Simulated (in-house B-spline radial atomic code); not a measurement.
Radial electron density of neutral astatine, [Xe] 4f14 5d10 6s2 6p5. Computed with a radial B-spline atomic code at the basis-set limit: scalar-relativistic (X2C) LDA PW92, spin-polarised, spherical fractional occupations, Fermi nucleus of rms radius 5.53912 fm.

One-electron X2C: radii and densities carry no picture-change correction, so inner-shell <1/r> comes out high (for 1s by about 2 % at Z = 33, 5 % at 54, 10 % at 75, 30 % at 118) and <r> low.

Columns: r (bohr), 4πr²n(r) (electrons per bohr), bar.

```
0.000235    4.005 #
0.000295     5.41 #
0.000369     7.23 ##
0.000462    9.623 ###
0.000579    12.76 ####
0.000725     16.8 #####
0.000908    21.98 ######
 0.00114    28.62 ########
 0.00142    36.59 ##########
 0.00178    46.57 #############
 0.00223    58.36 ################
  0.0028    71.95 ####################
  0.0035    86.34 ########################
 0.00439    100.9 ############################
 0.00549    113.7 ###############################
 0.00688    122.8 ##################################
 0.00861    126.2 ###################################
  0.0108    123.1 ##################################
  0.0135    115.1 ################################
  0.0169      107 #############################
  0.0212    106.3 #############################
  0.0265    118.3 #################################
  0.0332    140.7 #######################################
  0.0416    159.9 ############################################
  0.0521    160.1 ############################################
  0.0653    141.3 #######################################
  0.0817    127.1 ###################################
   0.102    137.2 ######################################
   0.128    153.5 ##########################################
   0.161    136.9 ######################################
   0.201    99.95 ###########################
   0.252    90.29 #########################
   0.315    104.5 #############################
   0.395    94.14 ##########################
   0.495    58.98 ################
   0.619    36.04 ##########
   0.776    29.55 ########
   0.971     23.2 ######
    1.22    14.19 ####
    1.52    8.224 ##
    1.91    5.276 #
    2.39    3.481 #
    2.99    1.946 #
    3.75   0.8282 
    4.69   0.2581 
    5.88  0.05337 
    7.36 0.006903 
    9.22 0.0004964
```

On this grid the curve has 4 maxima, near 0.00861, 0.0521, 0.128, 0.315 bohr.

The 6p up radial function P(r) = rR(r), positive near the nucleus:

| r (bohr) | P |
| --- | --- |
| 0.000579 | 0.0007671 |
| 0.000908 | 0.001432 |
| 0.00142 | 0.002713 |
| 0.00223 | 0.005242 |
| 0.0035 | 0.01017 |
| 0.00549 | 0.01952 |
| 0.00861 | 0.03626 |
| 0.0135 | 0.06292 |
| 0.0212 | 0.09589 |
| 0.0332 | 0.1122 |
| 0.0521 | 0.06329 |
| 0.0817 | -0.07163 |
| 0.128 | -0.1505 |
| 0.201 | 0.04053 |
| 0.315 | 0.215 |
| 0.495 | -0.1101 |
| 0.776 | -0.3201 |
| 1.22 | 0.1961 |
| 1.91 | 0.6771 |
| 2.99 | 0.5675 |
| 4.69 | 0.2208 |
| 7.36 | 0.03569 |

Run time: the calculation behind this needed 0.2 s (wall time) on one thread (processor not recorded).
